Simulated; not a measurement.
Program: an electronic-structure code. Geometries: PBE0-D4/def2-TZVP. ΔE: electronic, gas phase. CCSD(T)/CBS is the MP2 limit (def2-TZVPP, def2-QZVPP) plus CCSD(T) − MP2 in def2-TZVPP, frozen cores. This one scheme is used for every species. Functionals use def2-TZVPP. B3LYP here is the variant with VWN-RPA as its local correlation; programs differ in this. HSE06 is defined as in plane-wave codes. Triplets are unrestricted, without spin–orbit coupling. def2 core potentials past Kr. For In, Se outer-core shells are correlated without core-valence functions, which leaves a few kJ/mol of doubt a bond. Scalar relativity is left out up to krypton. One conformer a species, not always the lowest.

`C[Se][In]([F])[F]` → `[CH2]` (triplet) + `[F][In]([F])[SeH]`  (formal loss of a carbene)

| level | ΔE (kcal/mol) | difference from CCSD(T)/CBS |
| --- | --- | --- |
| B3LYP-D4 | 101.1 | -1.4 |
| HSE06-D4 | 101.7 | -0.8 |
| ωB97M-V | 102.4 | -0.1 |
| B2PLYP | 100.3 | -2.2 |
| BLYP | 98.4 | -4.1 |
| HSE06 | 100.4 | -2.1 |
| LC-ωPBE | 98.4 | -4.1 |
| SCS-MP2/def2-TZVPP | 103.3 | 0.8 |
| CCSD/def2-TZVPP | 96.6 | -5.9 |
| MP2/CBS(def2) | 106.2 | 3.7 |
| CCSD(T)/CBS | 102.5 | 0 |

Largest T1 diagnostic among the species: 0.015.

From PBE to PBE0 (25 % exact exchange), in def2-TZVPP and without D4, ΔE moves by −2.5 kcal/mol. Leaving LDA and LC-ωPBE aside and taking each functional with its dispersion term where it has one, the values, not all of them listed here, spread over 8.8 kcal/mol, from r2SCAN0-D4 to PBE-D4. LDA lies +15.5 kcal/mol from PBE without D4. In def2-TZVPP, CCSD(T) changes the Hartree–Fock value by +33.5 kcal/mol (the triples alone add +3.0 kcal/mol) and MP2 changes it by +37.1 kcal/mol.

CCSD(T)/CBS has its own doubt, a few kJ/mol and more with outer-core shells, so smaller differences from it don't rank the levels.

Wall times of runs on species here (3 to 8 atoms): PBE-D4/def2-TZVPP single point (3 runs), 0.5 to 2.3 s each; B3LYP-D4/def2-TZVPP single point (3 runs), 0.66 to 4.5 s each; wB97M-V/def2-TZVPP single point (3 runs), 1.6 to 12 s each; PBE0-D4/def2-TZVP vibrational analysis (3 runs), 1.9 s to 2.2 min each. They ran on 2 to 4 threads of AMD EPYC 7R13 or Arm Neoverse V2. The hosts were shared, and the program was a development build.
